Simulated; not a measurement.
Results of a calculation; reference values are marked as such.
Neutral copernicium, 112 electrons, occupied as [Rn] 5f14 6d10 7s2 (a chosen configuration; the ground configuration is not known).

Code: a radial shooting solver on a logarithmic mesh with Libxc functionals. Model: scalar-relativistic Kohn-Sham, SCAN, spin-unpolarised, spherical densities, finite nucleus; meta-GGA in the generalised Kohn-Sham scheme; Fermi nuclear charge, rms radius 6.07 fm (estimated from 0.836 A^(1/3) + 0.57 fm).

Energy parts (eV):
total: -1276653.37
kinetic: 1689491.03
electron-nucleus: -3402545.95
Hartree: 455002.50
exchange-correlation: -18600.95

Orbitals (lengths in bohr, moments of r in powers of bohr; <r^-3> diverges for s and p1/2):
1s: occ. 2; eigenvalue (eV) -192329.9
2s: occ. 2; eigenvalue (eV) -39194.21
2p: occ. 6; eigenvalue (eV) -29443.55; <r^-3> 116200
3s: occ. 2; eigenvalue (eV) -10516.79
3p: occ. 6; eigenvalue (eV) -7910.293; <r^-3> 30620
3d: occ. 10; eigenvalue (eV) -6322.601; <r^-3> 2679
4s: occ. 2; eigenvalue (eV) -3007.384
4p: occ. 6; eigenvalue (eV) -2163.115; <r^-3> 8894
4d: occ. 10; eigenvalue (eV) -1556.446; <r^-3> 734.9
4f: occ. 14; eigenvalue (eV) -994.4439; <r^-3> 172.0
5s: occ. 2; eigenvalue (eV) -775.7097
5p: occ. 6; eigenvalue (eV) -496.3663; <r^-3> 2519
5d: occ. 10; eigenvalue (eV) -275.1526; <r^-3> 185.1
5f: occ. 14; eigenvalue (eV) -73.1110; <r^-3> 31.51
6s: occ. 2; eigenvalue (eV) -134.9024
6p: occ. 6; eigenvalue (eV) -61.3043; <r^-3> 484.2
6d: occ. 10; eigenvalue (eV) -8.3526; <r^-3> 19.02
7s: occ. 2; eigenvalue (eV) -9.5171

The highest occupied level is 6d at -8.353 eV. Summed over all electrons, <r^2> = 78.05 bohr^2, which gives a Langevin (diamagnetic) susceptibility term of -61.8 x 10^-6 cm^3/mol. The density falls to 0.001 e/bohr^3 at r = 4.29 bohr. The electron density at the nucleus is 4.052e+07 e/bohr^3 (large components only).

Cost: the calculation behind this took 0.19 s on one thread (processor not recorded).
